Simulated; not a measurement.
Cf LXXX, 19 electrons, occupied as [Ar] 3d1.

Calculated with a radial shooting solver on a logarithmic mesh with Libxc functionals: Dirac Kohn-Sham, exchange-only PBE, spin-unpolarised, spherical densities, finite nucleus; open shells fill j = l - 1/2 first; Fermi nuclear charge, rms radius 5.84 fm (estimated from 0.836 A^(1/3) + 0.57 fm).

Energy parts (eV):
| part | energy |
|---|---|
| total | -687247.51 |
| kinetic | 919824.96 |
| electron-nucleus | -1663423.00 |
| Hartree | 63833.59 |
| exchange | -7483.06 |

Orbitals (lengths in bohr, moments of r in powers of bohr):
orbital  occ.  eigenvalue (eV)       <r^4>      <r>
1s1/2       2        -142181.9   1.390e-07  0.01240
2s1/2       2        -32743.51  0.00001762  0.05082
2p1/2       2        -31975.49   9.803e-06  0.04072
2p3/2       4        -26637.33  0.00002040  0.05155
3s1/2       2        -12760.35   0.0005172   0.1270
3p1/2       2        -12460.80   0.0004200   0.1180
3p3/2       4        -11043.28   0.0006805   0.1348
3d3/2       1        -10653.30   0.0003890   0.1145
3d5/2       0        -10358.94   0.0004450   0.1194

The highest occupied level is 3d3/2 at -10653.3 eV. The density falls to 0.001 e/bohr^3 at r = 0.44 bohr. Summed over all electrons, <r^2> = 0.1934 bohr^2, which gives a Langevin (diamagnetic) susceptibility term of -0.153 x 10^-6 cm^3/mol. For comparison, the ionisation energy in NIST's Atomic Spectra Database is 10740 eV (theoretical). In exact Kohn-Sham theory the highest level is minus the ionisation energy, but local and semilocal functionals leave it too shallow, through self-interaction and a potential that decays too fast; potentials with the right tail come closer. The electron density at the nucleus is 1.02e+07 e/bohr^3.

Beside tabulated values, note that spin-unpolarised runs miss the spin-polarisation part of the exchange energy of open shells.

Cost: the calculation behind this took 0.06 s (wall time) on one thread (processor not recorded).
